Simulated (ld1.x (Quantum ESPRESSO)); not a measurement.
**How hard is this uranium (U) TM potential?**

```
Element                 : U
Generator               : ld1.x (Quantum ESPRESSO) 7.5
Type                    : norm-conserving Troullier–Martins (Kleinman–Bylander form)
Functional              : PBE
Relativity              : scalar-relativistic
Frozen core             : [Xe] 4f14 5d10
Valence charge          : 14
Reference configuration : 5f3 6s2 6p6 6d2 7s1 7p0
Partial waves           : 6s (bound): rc 1.35 bohr; 6d (bound): rc 3.30 bohr; 5f (bound): rc 1.20 bohr; 6p (bound): rc 1.65 bohr
Local potential         : the p channel
Core correction         : Bessel-smoothed model core, default radius (core density twice the valence density)
```

Occupied shells without a wave of their own: 7s. They enter only through the test configuration that unscreens the potential, and ld1.x also counts them in the model core charge.

The pseudo-atom Hamiltonian at the reference potential is diagonalised in spherical Bessel functions j_l(qr) that vanish at 20 bohr, with q² up to the cutoff. All-electron valence levels (Ry): 6s -3.4548, 7s -0.2877, 6d -0.1378, 5f -0.1875, 6p -1.6511, 7p -0.0758.

How do the lowest levels (Ry) of each channel move with the cutoff, and are there ghosts?

```
cutoff (Ry)     s #1     s #2     s #3     d #1    d #2     f #1    f #2     p #1     p #2  Σ f·Δε (mRy)
          8  -2.9881  -0.2408   0.0034  -0.1342  0.0457   0.0885  0.1980  -1.5509  -0.0705        2423.7
         15  -3.3339  -0.2776  -0.0025  -0.1378  0.0453   0.0884  0.1974  -1.6038  -0.0730        1370.4
         30  -3.4051  -0.2892  -0.0043  -0.1378  0.0453   0.0884  0.1965  -1.6469  -0.0761         957.5
         45  -3.4441  -0.2930  -0.0048  -0.1378  0.0453   0.0881  0.1918  -1.6500  -0.0762         856.1
         60  -3.4501  -0.2938  -0.0049  -0.1378  0.0453   0.0815  0.1052  -1.6509  -0.0763         817.9
         90  -3.4538  -0.2941  -0.0050  -0.1378  0.0453  -0.1433  0.0892  -1.6511  -0.0763         134.5
        140  -3.4546  -0.2942  -0.0050  -0.1378  0.0453  -0.1868  0.0891  -1.6512  -0.0763           2.0
        200  -3.4548  -0.2942  -0.0050  -0.1378  0.0453  -0.1873  0.0891  -1.6512  -0.0763           0.2
        400  -3.4549  -0.2942  -0.0050  -0.1378  0.0453  -0.1873  0.0891  -1.6512  -0.0763           0.0
```

Result: no extra level below or beside the all-electron valence levels (s, d, f, p tested); 10 mRy is reached at 140 Ry and 1 mRy at 160 Ry.

ld1.x takes every shell without a wave as core, so the model core holds the 7s electrons as well and exchange and correlation see them twice. This cancels in the reference configuration, but the file is broken for other ones, and its errors say nothing about a proper core correction. 2 of 7 tests not solved or not reliable.

The calculation behind this took 5.7 s (wall time) on one thread (processor not recorded).
